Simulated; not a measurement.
The chlorine ion Cl3+, 14 electrons, occupied as [He] 2s2 2p5.75 3s2 3p2.25 (fractional occupations, a model configuration). Calculated with a radial shooting solver on a logarithmic mesh with Libxc functionals: non-relativistic Kohn-Sham, r2SCAN, spin-polarised, spherical densities, point nucleus; open shells are filled with parallel spins first; meta-GGA in the generalised Kohn-Sham scheme.

Unscreened Slater integrals over Kohn-Sham orbitals (hartree). They are taken over the spin-up orbitals. Empty in this configuration: 3d.

F0(3p,3p): 0.60689
F2(3p,3p): 0.31187
F0(3p,3s): 0.62750
G1(3p,3s): 0.42278
F0(3p,2p): 0.81672
F2(3p,2p): 0.15264
G0(3p,2p): 0.061709
G2(3p,2p): 0.062393
F0(3p,2s): 0.80515
G1(3p,2s): 0.047347
F0(3p,3d): 0.56308
F2(3p,3d): 0.28099
G1(3p,3d): 0.35181
G3(3p,3d): 0.21619
F0(3s,3s): 0.65070
F0(3s,2p): 0.85843
G1(3s,2p): 0.067864
F0(3s,2s): 0.84938
G0(3s,2s): 0.054437
F0(3s,3d): 0.58043
G2(3s,3d): 0.27128
F0(2p,2p): 2.2788
F2(2p,2p): 1.0612
F0(2p,2s): 2.1428
G1(2p,2s): 1.2633
F0(2p,3d): 0.70610
F2(2p,3d): 0.11349
G1(2p,3d): 0.072345
G3(2p,3d): 0.040662
F0(2s,2s): 2.0530
F0(2s,3d): 0.70498
G2(2s,3d): 0.060797
F0(3d,3d): 0.52862
F2(3d,3d): 0.26259
F4(3d,3d): 0.16755

Derived for the open shells (J is the average intra-shell exchange parameter used in DFT+U). 2p: J = F2/5 = 0.2122 hartree. 3p: J = F2/5 = 0.06237 hartree.

Time and hardware: the run behind this took 0.15 s of wall time on one thread (processor not recorded).
